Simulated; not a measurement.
Reactions of `B[NH][AlH2]`.

Gas-phase electronic energies from the program, PBE0-D4/def2-TZVP geometries. CCSD(T)/CBS is the MP2 limit (def2-TZVPP, def2-QZVPP) plus CCSD(T) − MP2 in def2-TZVPP, frozen cores. This one scheme is used for every species, atoms too. Functionals use def2-TZVPP. No spin–orbit coupling; open shells (•) take unrestricted orbitals. Spin–orbit coupling would lower the free atoms: a little for Al, B. For Br outer-core shells are correlated without core-valence functions, so the limit isn't a true one: a few kJ/mol of doubt a bond, and 10 to 20 or more in all where bonds break to atoms. Scalar relativity is left out up to krypton. One conformer a species, not always the lowest. Close contacts that the SMILES don't draw, and that count in the energies: Al···F 2.01 Å in `CB(F)[NH][AlH2]`; Al···F 2.07 Å in `CC(F)[BH][AlH2]`.

```tsv
reaction	CCSD(T)/CBS(def2) (eV)
`B[NH][AlH2]` + `CC(Cl)Br` → `BCC(Cl)Br` + `[NH2][AlH2]`	1.30
`B[NH][AlH2]` + `OC[SiH2][SiH3]` → `[AlH2][O]C[SiH2][SiH3]` + `BN`	-0.61
`B[NH][AlH2]` + `[SiH3]S` → `[AlH2][S][SiH3]` + `BN`	-0.48
`B[NH][AlH2]` + `CB(N)F` → `CB(F)[NH][AlH2]` + `BN`	-0.14
`B[NH][AlH2]` + `BC(C)F` → `CC(F)[BH][AlH2]` + `BN`	?
`B[NH][AlH2]` + `[SiH3]N[SiH2]Cl` → `BN([SiH3])[SiH2]Cl` + `[NH2][AlH2]`	?
`B[NH][AlH2]` → Al• + B• + 5 H• + N•	?
`B[NH][AlH2]` + `O[Si](O)(O)O` → `BO[Si](O)(O)O` + `[NH2][AlH2]`	-0.02
`B[NH][AlH2]` + `N=C(F)S` → `B/N=C(/F)S` + `[NH2][AlH2]`	0.17
`B[NH][AlH2]` + `N=C(N)O` → `N=C(O)[NH][AlH2]` + `BN`	-0.30
```

(1) Fill in the missing values. (An estimate is asked.)

Largest T1 diagnostic: 0.018, for Al•.

Answers

(1) Computed: `B[NH][AlH2]` + `BC(C)F` → `CC(F)[BH][AlH2]` + `BN`: +0.86 eV; `B[NH][AlH2]` + `[SiH3]N[SiH2]Cl` → `BN([SiH3])[SiH2]Cl` + `[NH2][AlH2]`: +0.06 eV; `B[NH][AlH2]` → Al• + B• + 5 H• + N•: +26.95 eV.

Wall-clock times of runs on species here (6 to 14 atoms): PBE0-D4/def2-TZVPP single point (21 runs), 0.65 to 5 s each on 2 to 4 threads; PBE0-D4/def2-TZVP relaxation (21 runs), 3.3 to 77 s each on 2 to 4 threads; CCSD(T)/def2-QZVPP single point (3 runs), 18 to 77 s each on 2 threads, plus one NVIDIA H100 GPU for one of the runs; PBE0-D4/def2-TZVP vibrational analysis (17 runs), 9 s to 4.1 min each on 2 to 4 threads. They ran on various AMD EPYC, Arm Neoverse and Intel Xeon processors (where recorded). Some hosts and some GPUs were shared, so the times are rough. The program was a development build.
